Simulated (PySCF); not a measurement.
Screening by computed properties: pick the candidate that meets the target.

Each SMILES stands for a single optimised conformer of the isolated species, non-relativistic unless stated; the electronic structure was computed with PySCF and density fitting.

The conformers computed, where there is a choice (atom-mapped SMILES and torsion angles):
- `[F:1][CH2:2][C:3]#[C:4][SiH2:5][n:6]1[cH:7][cH:8][cH:9][cH:10]1`: C4–Si5–N6–C7 -45°
- `[F:1]/[CH:2]=[CH:3]/[CH:4]([F:5])[F:6]`: C2–C3–C4–F5 -122°
- `[CH2:1]=[CH:2][C:3]([F:4])([F:5])[F:6]`: C1–C2–C3–F4 -4°
- `[CH3:1][CH2:2][C@@H:3]([CH3:4])[C:5](=[O:6])[O:7][CH3:8]`: C1–C2–C3–C4 173°, C2–C3–C5–O6 -30°, C3–C5–O7–C8 177°

The conformers of `CCCCCOC=O` aren't listed.

Problem. Wanted: lowest triplet excitation (Tamm–Dancoff) above 4.3 eV (TDA CAM-B3LYP/def2-SVPD) and HOMO–LUMO gap above 10.9 eV (CAM-B3LYP/def2-SVPD), at PBE0-D3(BJ)/def2-SVP geometries. Which candidate meets both?
A. `c1ccn([SiH2]C#CCF)c1`
B. `F/C=C\F`
C. `C(OCCCCC)=O`
D. `C/C([SiH3])=C\F`
E. `F[C@@H]1C[C@H]1[SiH3]`

Solution. C. Computed values:
| species | lowest triplet excitation (Tamm–Dancoff) | HOMO–LUMO gap |
| --- | --- | --- |
| c1ccn([SiH2]C#CCF)c1 | 4.12 eV | 7.71 eV |
| C/C([SiH3])=C\F | 4.24 eV | 9.81 eV |
| F/C=C\F | 4.42 eV | 10.27 eV |
| C(OCCCCC)=O | 5.36 eV | 10.99 eV |
| F[C@@H]1C[C@H]1[SiH3] | 7.67 eV | 10.85 eV |

Problem. Wanted: vertical ionisation energy between 9 eV and 11 eV (ΔSCF CAM-B3LYP/def2-SVPD) and lowest singlet excitation above 8 eV (TDDFT CAM-B3LYP/def2-SVPD), at PBE0-D3(BJ)/def2-SVP geometries. Which candidate meets both?
A. `FC(C=C)(F)F`
B. `F/C=C/C(F)F`
C. `F/C=C\F`
D. `C1OCOCO1`
E. `C(C#C[SiH2]n1cccc1)F`

Solution. D. Computed values:
| species | vertical ionisation energy | lowest singlet excitation |
| --- | --- | --- |
| C(C#C[SiH2]n1cccc1)F | 8.23 eV | 5.40 eV |
| F/C=C\F | 10.44 eV | 6.63 eV |
| C1OCOCO1 | 10.67 eV | 8.08 eV |
| F/C=C/C(F)F | 10.80 eV | 7.48 eV |
| FC(C=C)(F)F | 11.36 eV | 7.74 eV |

Problem. Wanted: HOMO energy above -8 eV (CAM-B3LYP/def2-SVPD) and smallest rotational constant below 1.4 GHz (PBE0-D3(BJ)/def2-SVP), at PBE0-D3(BJ)/def2-SVP geometries. Which candidate meets both?
A. `FCC#C[SiH2]N1C=CC=C1`
B. `C(F)(/C=C/F)F`
C. `[Be]([Br])[CH3]`
D. `S=C=[N][GeH3]`
E. `C(=C/F)/F`
F. `O=C(OC)[C@@H](CC)C`
G. `C=CC(F)(F)F`

Solution. A. Computed values:
```
             species  HOMO energy  smallest rotational constant
         C=CC(F)(F)F    -10.21 eV                     2.883 GHz
     [Be]([Br])[CH3]    -10.09 eV                     2.632 GHz
       C(F)(/C=C/F)F     -9.66 eV                     1.630 GHz
  O=C(OC)[C@@H](CC)C     -9.44 eV                     1.140 GHz
           C(=C/F)/F     -9.10 eV                     4.584 GHz
       S=C=[N][GeH3]     -8.49 eV                     0.980 GHz
FCC#C[SiH2]N1C=CC=C1     -7.55 eV                     0.409 GHz
```

Problem. Wanted: dipole moment between 2.2 D and 3 D (CAM-B3LYP/def2-SVPD) and electronic spatial extent ⟨r²⟩ about the centre of nuclear charge below 470 bohr² (CAM-B3LYP/def2-SVPD), at PBE0-D3(BJ)/def2-SVP geometries. Which candidate meets both?
A. `C/C([SiH3])=C\F`
B. `C1OCOCO1`
C. `F/C=C/C(F)F`
D. `[H][Ge]([H])([H])[N]=C=S`
E. `C=CC(F)(F)F`
F. `F/C=C\F`
G. `FCC#C[SiH2]N1C=CC=C1`

Solution. F. Computed values:
```
                 species  dipole moment  electronic spatial extent ⟨r²⟩ about the centre of nuclear charge
         C/C([SiH3])=C\F         0.76 D                                                          670 bohr²
             F/C=C/C(F)F         1.51 D                                                          641 bohr²
    FCC#C[SiH2]N1C=CC=C1         1.86 D                                                         2588 bohr²
                C1OCOCO1         2.09 D                                                          448 bohr²
                 F/C=C\F         2.34 D                                                          252 bohr²
             C=CC(F)(F)F         2.50 D                                                          489 bohr²
[H][Ge]([H])([H])[N]=C=S         3.67 D                                                         1016 bohr²
```

Wall-clock times with 6 to 20 atoms in the input: PBE0-D3(BJ)/def2-SVP geometry optimisation (7 runs), 4.3 s to 6.1 min each; TDDFT CAM-B3LYP/def2-SVPD (11 runs), 4.8 s to 10 min each. They ran on one thread of various AMD EPYC, Arm Neoverse and Intel Xeon processors (where recorded). This isn't a like-for-like benchmark. Some hosts were shared with other jobs.
